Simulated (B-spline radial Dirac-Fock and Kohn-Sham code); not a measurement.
**Magnetic form factor of the 4d shell of Po⁴⁰⁺**

System: polonium as Po⁴⁰⁺, [Kr] 4d8.

Input of the calculation (task.json; shells as n, l, electrons):

```json
{"items": [{
  "Z": 84,
  "q": 40,
  "cfg": [[1, 0, 2], [2, 0, 2], [2, 1, 6], [3, 0, 2], [3, 1, 6], [3, 2, 10], [4, 0, 2], [4, 1, 6], [4, 2, 8]],
  "A": 209,
  "rrms": 5.5628,
  "do": ["scatter"],
  "s": [0.0, 0.05, 0.1, 0.15, 0.2, 0.25, 0.3, 0.35, 0.4, 0.45, 0.5, 0.6, 0.7, 0.8, 0.9, 1.0, 1.1, 1.2, 1.4, 1.6, 1.8, 2.0, 2.5, 3.0, 3.5, 4.0, 5.0, 6.0],
  "pz": [0, 0.1, 0.2, 0.3, 0.4, 0.5, 0.6, 0.8, 1.0, 1.2, 1.4, 1.6, 1.8, 2.0, 2.5, 3.0, 4.0, 5.0, 7.0, 10.0, 15.0, 20.0, 30.0, 40.0, 60.0, 100.0],
  "hv_scatter": [1000, 5000, 10000, 17479.3, 50000, 100000, 500000, 1000000]
}]}
```

Run with: `python xray_run.py task.json out`

Method: Dirac-Fock densities. Computed with an atomic code on a B-spline grid. ⟨j_K⟩ is the integral of the 4d radial density with the spherical Bessel function j_K(4πsr), s = sin θ/λ.

```
s (Å⁻¹)    ⟨j0⟩    ⟨j2⟩    ⟨j4⟩
      0  1.0000  0.0000  0.0000
   0.05  0.9973  0.0011  0.0000
    0.1  0.9890  0.0044  0.0000
   0.15  0.9755  0.0098  0.0000
    0.2  0.9568  0.0171  0.0001
   0.25  0.9332  0.0264  0.0003
    0.3  0.9051  0.0372  0.0005
   0.35  0.8728  0.0496  0.0009
    0.4  0.8368  0.0631  0.0016
   0.45  0.7976  0.0775  0.0025
    0.5  0.7557  0.0927  0.0037
    0.6  0.6657  0.1237  0.0071
    0.7  0.5713  0.1540  0.0123
    0.8  0.4767  0.1814  0.0192
    0.9  0.3855  0.2044  0.0280
      1  0.3009  0.2216  0.0384
    1.1  0.2252  0.2323  0.0501
    1.2  0.1600  0.2362  0.0626
    1.4  0.0634  0.2251  0.0877
    1.6  0.0097  0.1942  0.1092
```

Radial moments of the shell: ⟨r²⟩ = 0.1494, ⟨r⁴⟩ = 0.03274, ⟨r⁶⟩ = 0.009499 in powers of bohr.
